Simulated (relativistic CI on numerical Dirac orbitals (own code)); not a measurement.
**Level scheme of Db35+**

These numbers are calculated, not measured: Dirac-Coulomb-Breit CI, separate exchange-only KLI orbitals for each configuration, model QED, unscaled Slater integrals (own radial code, finite nucleus).

CI space (outside the closed core [Kr] 4d10 4f14): 5s²5p⁶5d², 5s²5p⁶5d5f, 5s²5p⁵5d³, 5s²5p⁶5d5g, 5s²5p⁶5d6s, 5s²5p⁵5d²5f, 5s5p⁶5d³, 5s²5p⁶5f6s, 5s²5p⁶5d6p, 5s²5p⁵5d²5g, 5s5p⁶5d²5f, 5s²5p⁶5f5g, 5s²5p⁶6s6p, 5s²5p⁶5d6d, 5s²5p⁵5d²6s, 5s5p⁶5d²5g, 5s²5p⁶5g6p, 5s²5p⁶5d6f, 5s²5p⁵5d²6p, 5s²5p⁶5d7s, 5s²5p⁶5f², 5s²5p⁵5f³, 5s²5p⁶5g², 5s²5p⁵5f5g², 5s²5p⁶6s², 5s²5p⁵5f6s², 5p⁶5d⁴, 5p⁵5d⁵, 5p⁵5d⁴5f, 5s²5p⁶5f6p, 5s²5p⁵5f²6p, 5s²5p⁶5g6s, 5s²5p⁵5f5g6s, 5s²5p⁶6p², 5s²5p⁵5f6p². Double excitations out of closed p, d and f shells are left out; levels of such configurations are missing from the list, as are those of other unlisted configurations, and high levels can miss mixing partners. These lack a partner that the ground configuration has and come out too high: 5s²5p⁵5d²5g, 5s5p⁶5d²5f, 5s²5p⁵5d²6s, 5s5p⁶5d²5g, 5s²5p⁵5d²6p.

The lowest level is 5s²5p⁶5d² ³F2, with 72 % of that term; Hund's rules for 5s²5p⁶5d² give ³F with J = 2, in agreement.

```tsv
No.	Configuration	Term	J	E (eV)	%	Landé g	jj configuration (%)
1	5s²5p⁶5d²	³F	2	0.000	72	0.773	5d3/2^2 (99)
2	5s²5p⁶5d²	³P	0	6.702	68		5d3/2^2 (99)
3	5s²5p⁶5d²	³F	3	26.231	99	1.080	5d3/2 5d5/2 (99)
4	5s²5p⁶5d²	³P	2	29.187	50	1.174	5d3/2 5d5/2 (99)
5	5s²5p⁶5d²	³P	1	30.235	99	1.498	5d3/2 5d5/2 (99)
6	5s²5p⁶5d²	¹G	4	30.381	72	1.065	5d3/2 5d5/2 (99)
7	5s²5p⁶5d²	³F	4	54.889	72	1.178	5d5/2^2 (99)
8	5s²5p⁶5d²	¹D	2	57.237	47	1.209	5d5/2^2 (99)
9	5s²5p⁶5d²	¹S	0	64.632	68		5d5/2^2 (99)
10	5p⁵5d³(2D)	³D°	2	143.345	27	1.104	5p3/2^3 5d3/2^3 (97)
11	5p⁵5d³(4F)	⁵D°	1	145.095	28	1.018	5p3/2^3 5d3/2^3 (93)
12	5p⁵5d³(4F)	⁵D°	0	146.023	49		5p3/2^3 5d3/2^3 (97)
13	5p⁵5d³(2D)	³F°	3	147.325	25	1.069	5p3/2^3 5d3/2^3 (97)
14	5p⁵5d³(4F)	⁵F°	3	166.104	37	1.289	5p3/2^3 5d3/2^2 5d5/2 (97)
15	5p⁵5d³(4P)	⁵S°	2	167.993	29	1.566	5p3/2^3 5d3/2^2 5d5/2 (97)
16	5p⁵5d³(4F)	⁵G°	4	168.303	31	1.199	5p3/2^3 5d3/2^2 5d5/2 (97)
17	5p⁵5d³(2G)	³F°	2	170.010	38	1.070	5p3/2^3 5d3/2^2 5d5/2 (96)
18	5p⁵5d³(4F)	⁵D°	1	170.483	40	0.989	5p3/2^3 5d3/2^2 5d5/2 (98)
19	5p⁵5d³(2F)	³G°	5	171.257	32	1.154	5p3/2^3 5d3/2^2 5d5/2 (96)
20	5p⁵5d³(4P)	³P°	0	171.397	39		5p3/2^3 5d3/2^2 5d5/2 (95)
21	5p⁵5d³(4F)	³G°	3	171.580	44	1.020	5p3/2^3 5d3/2^2 5d5/2 (97)
22	5p⁵5d³(2G)	³F°	4	171.669	30	1.101	5p3/2^3 5d3/2^2 5d5/2 (97)
23	5p⁵5d³(2G)	³H°	6	171.947	43	1.117	5p3/2^3 5d3/2^2 5d5/2 (99)
24	5p⁵5d³(4F)	³G°	4	174.325	32	1.101	5p3/2^3 5d3/2^2 5d5/2 (98)
25	5p⁵5d³(4P)	³D°	2	174.740	32	1.203	5p3/2^3 5d3/2^2 5d5/2 (97)
26	5p⁵5d³(2P)	³S°	1	174.764	33	1.628	5p3/2^3 5d3/2^2 5d5/2 (97)
27	5p⁵5d³(4F)	³G°	3	175.212	26	1.155	5p3/2^3 5d3/2^2 5d5/2 (96)
28	5p⁵5d³(2G)	³G°	5	177.733	31	1.078	5p3/2^3 5d3/2^2 5d5/2 (98)
29	5p⁵5d³(2D)	³F°	4	179.806	35	1.206	5p3/2^3 5d3/2^2 5d5/2 (95)
30	5p⁵5d³(2D)	³P°	2	181.084	33	1.250	5p3/2^3 5d3/2^2 5d5/2 (96)
31	5p⁵5d³(2H)	³G°	3	181.851	52	0.863	5p3/2^3 5d3/2^2 5d5/2 (76)
32	5p⁵5d³(2D)	³D°	3	184.864	41	1.224	5p3/2^3 5d3/2^2 5d5/2 (94)
33	5p⁵5d³(2G)	³F°	2	185.874	41	0.833	5p3/2^3 5d3/2^2 5d5/2 (79)
34	5p⁵5d³(4P)	³D°	1	189.475	34	0.811	5p3/2^3 5d3/2^2 5d5/2 (92)
35	5p⁵5d³(2F)	³D°	1	191.685	41	0.860	5p3/2^3 5d3/2^2 5d5/2 (72)
36	5p⁵5d³(4F)	⁵F°	4	193.121	27	1.256	5p3/2^3 5d3/2 5d5/2^2 (97)
37	5p⁵5d³(2D)	³D°	2	194.797	30	1.275	5p3/2^3 5d3/2 5d5/2^2 (97)
38	5p⁵5d³(4F)	⁵G°	5	195.158	41	1.220	5p3/2^3 5d3/2 5d5/2^2 (96)
39	5p⁵5d³(4F)	⁵G°	6	196.826	50	1.186	5p3/2^3 5d3/2 5d5/2^2 (97)
40	5p⁵5d³(4P)	⁵D°	3	198.114	21	1.178	5p3/2^3 5d3/2 5d5/2^2 (93)
41	5p⁵5d³(2P)	³D°	2	198.153	33	1.286	5p3/2^3 5d3/2 5d5/2^2 (93)
42	5p⁵5d³(2D)	³P°	1	198.576	62	1.475	5p3/2^3 5d3/2 5d5/2^2 (96)
43	5p⁵5d³(4F)	³G°	4	198.809	34	1.166	5p3/2^3 5d3/2 5d5/2^2 (95)
44	5p⁵5d³(2H)	³I°	7	199.279	100	1.139	5p3/2^3 5d3/2 5d5/2^2 (100)
45	5p⁵5d³(4F)	³G°	5	199.349	37	1.157	5p3/2^3 5d3/2 5d5/2^2 (97)
46	5p⁵5d³(2D)	³D°	3	199.938	51	1.245	5p3/2^3 5d3/2 5d5/2^2 (92)
47	5p⁵5d³(2D)	³F°	4	200.093	44	1.144	5p3/2^3 5d3/2 5d5/2^2 (84)
48	5p⁵5d³(2F)	³G°	5	201.736	58	1.135	5p3/2^3 5d3/2 5d5/2^2 (91)
49	5p⁵5d³(2F)	³F°	3	202.073	37	1.258	5p3/2^3 5d3/2 5d5/2^2 (96)
50	5p⁵5d³(2F)	¹G°	4	202.742	38	1.156	5p3/2^3 5d3/2 5d5/2^2 (97)
51	5p⁵5d³(2H)	³H°	6	203.525	68	1.113	5p3/2^3 5d3/2 5d5/2^2 (100)
52	5p⁵5d³(4P)	³D°	1	203.601	57	0.811	5p3/2^3 5d3/2 5d5/2^2 (98)
53	5p⁵5d³(2D)	³P°	0	203.959	79		5p3/2^3 5d3/2 5d5/2^2 (97)
54	5s²5p⁶5d5f	³H°	4	204.976	62	0.891	5d3/2 5f5/2 (83)
55	5p⁵5d³(2F)	¹D°	2	205.271	40	0.978	5p3/2^3 5d3/2 5d5/2^2 (97)
56	5p⁵5d³(4F)	³G°	3	207.168	22	1.171	5p3/2^3 5d3/2 5d5/2^2 (84)
57	5p⁵5d³(2D)	³F°	4	208.528	46	1.135	5p3/2^3 5d3/2 5d5/2^2 (89)
58	5p⁵5d³(2D)	³P°	2	209.353	24	1.297	5p3/2^3 5d3/2 5d5/2^2 (77)
59	5p⁵5d³(2H)	³G°	5	210.230	39	1.086	5p3/2^3 5d3/2 5d5/2^2 (87)
60	5p⁵5d³(2D)	³P°	1	210.990	40	1.146	5p3/2^3 5d3/2 5d5/2^2 (95)
61	5p⁵5d³(2D)	³F°	3	212.638	37	1.084	5p3/2^3 5d3/2 5d5/2^2 (90)
62	5p⁵5d³(2F)	³D°	2	213.320	26	1.003	5p3/2^3 5d3/2 5d5/2^2 (61)
63	5s²5p⁶5d5f	³F°	2	214.104	33	0.987	5p3/2^3 5d3/2 5d5/2^2 (41)
64	5p⁵5d³(2G)	³F°	3	214.369	31	1.055	5p3/2^3 5d3/2 5d5/2^2 (74)
65	5p⁵5d³(2D)	³D°	2	214.381	42	1.065	5p3/2^3 5d3/2 5d5/2^2 (92)
66	5p⁵5d³(2D)	³P°	1	215.549	38	1.085	5p3/2^3 5d3/2 5d5/2^2 (74)
67	5p⁵5d³(2D)	³P°	0	216.389	69		5p3/2^3 5d3/2 5d5/2^2 (80)
68	5s²5p⁶5d5f	³H°	4	216.507	28	1.009	5p3/2^3 5d3/2 5d5/2^2 (43)
69	5p⁵5d³(4F)	³D°	2	220.115	31	1.032	5p3/2^3 5d3/2 5d5/2^2 (68)
70	5p⁵5d³(4P)	³S°	1	220.542	29	1.457	5p3/2^3 5d3/2 5d5/2^2 (85)
```

Energies count from the lowest computed level; ° marks odd parity. Percentages are summed over parent terms; the parents shown are those of the largest component, closed shells are left out there. Filled j subshells are mostly left out of the jj labels.

The mean weight of the leading LS term, summed over parents, in these 70 levels is 44 %, and that of the leading jj configuration (from the same eigenvectors) 91 %, so jj coupling describes them better and the LS labels are nominal.

At this charge energies of transitions that change n are usually good to better than 1 %, and those within a shell (Δn = 0) to a few per cent. Terms inside the open d or f shell come out 10 to 20 % too wide with unscaled integrals.

LS names give the leading component of a level, which can be under half, so a name can repeat, a term be missing and a line seem to break the LS rules.

Time and hardware: the run behind this took 11 s on one thread of Arm Neoverse V1. The host was shared, so the time is rough.
